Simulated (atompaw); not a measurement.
**LDA (PW92) PAW (atompaw) dataset for phosphorus, non-relativistic all-electron reference.**

```json
{"Element": "phosphorus (P)", "Generator": "atompaw 4.2.0.5", "Type": "PAW", "Functional": "LDA (PW92)", "Relativity": "non-relativistic", "Frozen core": "[Ne]", "Valence charge": "5", "Reference configuration": "3s1.75 3p3.25", "Partial waves": "3s (bound): rc 1.35 bohr; 3s channel at -0.15 Ry: rc 2.20 bohr; 3p (bound): rc 2.20 bohr; 3p channel at 0.95 Ry: rc 2.20 bohr; 3d channel at -0.15 Ry: rc 2.20 bohr; 3d channel at 2.1 Ry: rc 2.20 bohr", "Local potential": "bessel scheme, radius 1.45 bohr", "Core correction": "smooth core density matched at 1.35 bohr", "Augmentation charge": "sinc compensation charge, radius 1.90 bohr; PAW radius 2.20 bohr; waves and projectors: modrrkj vanderbiltortho"}
```

Problem. Does this generation succeed?

Solution. No. atompaw 4.2.0.5 stopped with "atompaw: The overlap operator has at least one negative eigenvalue!": the overlap operator built from these waves and projectors is not positive definite.

Run time: the atompaw run behind this lasted 0.25 s of wall time on one thread (processor not recorded).
